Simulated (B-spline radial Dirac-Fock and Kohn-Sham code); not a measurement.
## X-ray scattering factor of V²¹⁺

System: V²¹⁺ in the configuration 1s2.

Model: relativistic Hartree-Fock (Dirac-Fock) wave functions, averaged over the configuration. Program: a radial finite-basis atomic code. f₀ is the Fourier transform of the spherical electron density, S the Waller-Hartree incoherent function, and s = sin θ/λ. The electron scattering factor follows from the Mott-Bethe formula f_e = 0.023934 Å⁻¹·(Z − f₀)/s².

```tsv
s (Å⁻¹)	f₀	S	f_e (Å)
0	2.000	0.000	–
0.03	2.000	0.000	558.462
0.04	2.000	0.000	314.136
0.05	2.000	0.000	201.048
0.06	2.000	0.001	139.617
0.07	2.000	0.001	102.576
0.09	1.999	0.001	62.053
0.11	1.999	0.002	41.540
0.14	1.998	0.003	25.646
0.17	1.998	0.005	17.394
0.2	1.997	0.007	12.567
0.25	1.995	0.011	8.044
0.31	1.992	0.016	5.232
0.38	1.988	0.024	3.483
0.46	1.982	0.036	2.377
0.57	1.973	0.054	1.549
0.7	1.959	0.081	1.028
0.86	1.938	0.121	0.682
1.05	1.909	0.177	0.458
1.29	1.866	0.260	0.304
1.59	1.801	0.378	0.201
1.95	1.712	0.535	0.134
2.39	1.590	0.735	0.090
```

f₀ starts at the number of electrons, 2. The sum of ⟨r²⟩ over the electrons is 0.01156 bohr². For an ion f_e diverges as s goes to zero, because of the net charge.

Values without a named source are computed, but for edge energies of neutral atoms, which are taken from tables.
